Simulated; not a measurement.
Values are calculated unless marked as measured or tabulated.
Problem. Isoelectronic series with 14 electrons, all held in the configuration [Ne] 3s2 3p2, which need not be the ground one along the series. Level of theory: non-relativistic Kohn-Sham, LDA (Slater exchange, Perdew-Wang correlation), spin-unpolarised, spherical densities, point nucleus (a radial shooting solver on a logarithmic mesh with Libxc functionals). Total energies (hartree) and mean radii <r> (bohr):

ion,E (hartree),3p,3s,2p
Si,-288.19374,2.793,2.163,0.5392
Ti8+,-824.37453,0.9156,0.9037,0.2889
Zn16+,-1645.47130,0.5709,0.5835,0.1975
Pd32+,-4141.22066,0.3283,0.3437,0.1210
Xe40+,-5815.79116,0.2711,0.2853,0.1013
Sm48+,-7774.8118,0.2309,0.2439,0.08719
Yb56+,-10018.2793,0.2011,0.2131,0.07651
Pt64+,-12546.1920,0.1781,0.1891,0.06817
Rn72+,-15358.5492,0.1599,0.1701,0.06146
Pu80+,-18455.3505,0.1450,0.1545,0.05596

Estimate the row of Sr24+.

Solution. E (hartree) -2751.10767; 3p 0.4165; 3s 0.4323; 2p 0.1500.

Run times: 11 timed runs behind this took 0.08 s of wall time each, on one thread (processor not recorded).
